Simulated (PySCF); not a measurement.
PySCF run on At⁴⁺

File input.py (PySCF 2.14):

```python
from pyscf import gto, scf, mp

mol = gto.M(
    atom='At 0 0 0',
    basis='def2-svpd',
    ecp={'At': 'def2-svpd'},
    charge=4,
    spin=1,
    verbose=4,
)
mf = scf.UHF(mol)
mf.kernel()
mp.MP2(mf, frozen=4).kernel()
mf.dip_moment()
print('orbital energies (hartree):', [e[max(0, n-3):n+3].round(4) for e, n in zip(mf.mo_energy, mol.nelec)])
```

```bash
$ OMP_NUM_THREADS=1 python input.py
```

Output (some set-up lines and the per-cycle HOMO/LUMO lines with their warnings removed):

```
PySCF version 2.14.0

[INPUT] Symbol           X                Y                Z      unit          X                Y                Z       unit  Magmom
[INPUT]  1 At     0.000000000000   0.000000000000   0.000000000000 AA    0.000000000000   0.000000000000   0.000000000000 Bohr   0.0

nuclear repulsion = 0
number of shells = 13
number of NR pGTOs = 70
number of NR cGTOs = 35
basis = def2-svpd
ecp = {'At': 'def2-svpd'}

******** <class 'pyscf.scf.uhf.UHF'> ********
method = UHF
initial guess = minao
damping factor = 0
level_shift factor = 0
DIIS = <class 'pyscf.scf.diis.CDIIS'>
SCF conv_tol = 1e-09
SCF max_cycles = 50
number electrons alpha = 11  beta = 10
init E= -228.238008718643

cycle= 1 E= -257.912665525797  delta_E= -29.7  |g|= 0.746  |ddm|= 8.45
cycle= 2 E= -258.007510976608  delta_E= -0.0948  |g|= 0.0785  |ddm|= 0.787
cycle= 3 E= -258.008375757112  delta_E= -0.000865  |g|= 0.00729  |ddm|= 0.122
cycle= 4 E= -258.008406584969  delta_E= -3.08e-05  |g|= 0.00143  |ddm|= 0.0136
cycle= 5 E= -258.008408346615  delta_E= -1.76e-06  |g|= 7.73e-05  |ddm|= 0.00492
cycle= 6 E= -258.008408351468  delta_E= -4.85e-09  |g|= 7.87e-06  |ddm|= 0.000385
cycle= 7 E= -258.008408351508  delta_E= -4.08e-11  |g|= 2.67e-07  |ddm|= 4.72e-05
Extra cycle  E= -258.008408351509  delta_E= -2.27e-13  |g|= 5.8e-08  |ddm|= 1.23e-06
converged SCF energy = -258.008408351509  <S^2> = 0.75381159  2S+1 = 2.003808

******** <class 'pyscf.mp.ump2.UMP2'> ********
nocc = (np.int64(7), np.int64(6)), nmo = (31, 31)
frozen orbitals 4
E(UMP2) = -258.044598150951  E_corr = -0.0361897994420486
E(SCS-UMP2) = -258.046844737912  E_corr = -0.0384363864035562
E_corr(same-spin) = -0.00575927645411787
E_corr(oppo-spin) = -0.0304305229879308

WARN: System has nonzero charge 4; the dipole moment is origin-dependent.
Location of origin: [0. 0. 0.]

Dipole moment(X, Y, Z, Debye):  0.00000,  0.00000,  0.00000
orbital energies (hartree): [array([-3.3547, -2.3211, -1.7254, -1.3573, -1.3573, -0.7847]), array([-3.3456, -3.3362, -2.2243, -1.3336, -1.3336, -1.2743])]
```

In short: E(SCF) = -258.008408 Eh, 7 cycles, E(MP2) − E(SCF) = -0.03619 Eh, ⟨S²⟩ = 0.754.

Hardware: AMD EPYC 9R45, 1 thread, shared host. Wall time 0.44 s.

No search for the lowest solution was made.
